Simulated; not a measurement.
Born–Oppenheimer molecular dynamics of GaH7SSi (10 atoms, charge 0, multiplicity 1). It starts at the highest image of a converged band. Of that band: Neighbouring images differ by up to 1.2 eV, so the band resolves the path poorly. A vibrational analysis at the climbing image gives one clearly imaginary mode, 1221i cm⁻¹: a first-order saddle point.

Computed with RKS BHLYP-D4/def2-SVP.

```
ensemble                      : NVE (velocity Verlet)
time step                     : 0.5 fs
steps asked                   : 200
starting velocities drawn for : 300 K
seed                          : 5373
```

First frame:

```xyz
10
Properties=species:S:1:pos:R:3
Ga -0.479 -1.267 0.009
Si 1.220 0.694 -0.427
H -0.741 -1.892 -1.385
H -0.060 -1.878 1.372
H -0.637 0.551 -0.026
S -2.271 0.377 0.370
H 1.033 1.543 -1.628
H 1.581 1.550 0.729
H 2.348 -0.241 -0.684
H -1.993 0.563 1.669
```

Question: What does the run give?

Answer: The run went to its last step.

```json
{
  "steps done": "200",
  "time covered": "100 fs",
  "mean temperature over the second half": "1547 K",
  "spread of the potential energy over the second half": "8.4 meV per atom",
  "mean potential energy of the second half above the start": "-129.0 meV per atom"
}
```

The conserved energy stayed within 0.3 meV per atom of its start (net change 0.042 meV per atom), so the integration is sound. The kinetic energy rose, since the run started high on the potential surface and went downhill. It ends in pieces (GaH3S + H4Si), so much of that is their flight and rotation, not heat. A run of 0.1 ps of so small a system gives no equilibrium averages. The orbitals stay closed-shell, which can raise the energy where a bond breaks towards radicals; this wasn't checked here.

Question: What happens to the structure?

Answer: Between its relaxed ends the band would form Si2–H5 and break Ga1–Si2, H5–S6. These pairs go: Si2–H5 1.91 → 1.39 Å, Ga1–Si2 2.63 → 4.74 Å, H5–S6 1.69 → 6.42 Å. In the last frame they stand as after the step (other bonds may differ from the relaxed reactants and products). Also parted: Ga1–H5 1.83 → 5.56 Å. It ends as GaH3S + H4Si. Pairs count as bonded within 1.25 times the sum of covalent radii (0.12 Å more for H–H). This is one draw of velocities; another would differ in detail.

Question: How do temperature and energy run in time?

Answer: 
| time (fs) | T (K) | potential energy less start (eV) | conserved less start (meV/atom) |
| --- | --- | --- | --- |
| 0.0 | 300 | 0.000 | 0.00 |
| 5.0 | 240 | 0.063 | 0.07 |
| 10.0 | 510 | -0.217 | 0.02 |
| 15.0 | 627 | -0.338 | 0.07 |
| 20.0 | 711 | -0.424 | 0.16 |
| 25.0 | 1103 | -0.830 | 0.05 |
| 30.0 | 1227 | -0.959 | -0.02 |
| 35.0 | 1438 | -1.178 | -0.04 |
| 40.0 | 1410 | -1.146 | 0.13 |
| 45.0 | 1446 | -1.185 | 0.04 |
| 50.0 | 1531 | -1.273 | -0.04 |
| 55.0 | 1492 | -1.231 | 0.10 |
| 60.0 | 1497 | -1.237 | 0.06 |
| 65.0 | 1652 | -1.399 | -0.06 |
| 70.0 | 1565 | -1.307 | 0.10 |
| 75.0 | 1526 | -1.267 | 0.07 |
| 80.0 | 1602 | -1.347 | -0.05 |
| 85.0 | 1555 | -1.297 | 0.06 |
| 90.0 | 1495 | -1.235 | 0.07 |
| 95.0 | 1520 | -1.263 | -0.05 |
| 100.0 | 1471 | -1.210 | 0.04 |

Time of the run: 5.8 min on 2 threads of AMD EPYC 9R14 (Zen 4), with other jobs on the host, peak memory 0.25 GiB.
